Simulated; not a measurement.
Consider the formal exchange of groups at a C–Si bond: `B[SiH](C)CO` + `B1C=C1` → `OCB1C=C1` + `B[SiH2]C`.

Computed with an electronic-structure code on PBE0-D4/def2-TZVP structures; ΔE is electronic, products minus reactants. CCSD(T)/CBS adds triple-zeta CCSD(T) − MP2 to the extrapolated MP2 energy (def2 sets, frozen cores). This one scheme is used for every species. Functionals use def2-TZVPP. B3LYP here is the variant with VWN-RPA as its local correlation; programs differ in this. HSE06 is defined as in plane-wave codes. One conformer a species, not always the lowest.

Problem. Is it downhill or uphill in electronic energy at CCSD(T)/CBS, and by how much? (Estimate.)

Solution. The program gave: Downhill: ΔE = -12.9 kJ/mol.

Problem. What do these levels give: HSE06-D4, B2PLYP, revPBE, B3LYP, r2SCANh, MP2/def2-QZVPP? (An estimate is asked.)

Solution. The program gave: HSE06-D4 -16.8, B2PLYP -16.7, revPBE -19.9, B3LYP -19.7, r2SCANh -16.2, MP2/def2-QZVPP -12.2 kJ/mol.

Largest T1 diagnostic among the species: 0.011.

The D4 term adds +5.1 kJ/mol with B3LYP and +2.8 kJ/mol with PBE0; it sums over pairs of atoms, weighted by their polarisabilities, and B3LYP, whose exchange is more repulsive, gets the larger term. Leaving LDA and LC-ωPBE aside and taking each functional with its dispersion term where it has one, the values, not all of them listed here, spread over 6.3 kJ/mol, from B97M-V to BLYP-D4. At CCSD(T), def2-SVP lies −6.8 kJ/mol from the extrapolated value and def2-TZVPP −2.2 kJ/mol.

Wall times of runs on species here (6 to 14 atoms): BLYP-D4/def2-TZVPP single point (4 runs), 0.7 to 7 s each on 2 to 4 threads; CCSD(T)/def2-SVP single point (4 runs), 0.35 to 11 s each on 2 to 4 threads; PBE0-D4/def2-TZVP relaxation (4 runs), 4.5 s to 2 min each on 2 to 4 threads; CCSD(T)/def2-QZVPP single point, 4.5 min on 2 threads. They ran on various AMD EPYC, Arm Neoverse and Intel Xeon processors. The hosts were shared, so the times are rough. The program was a development build.
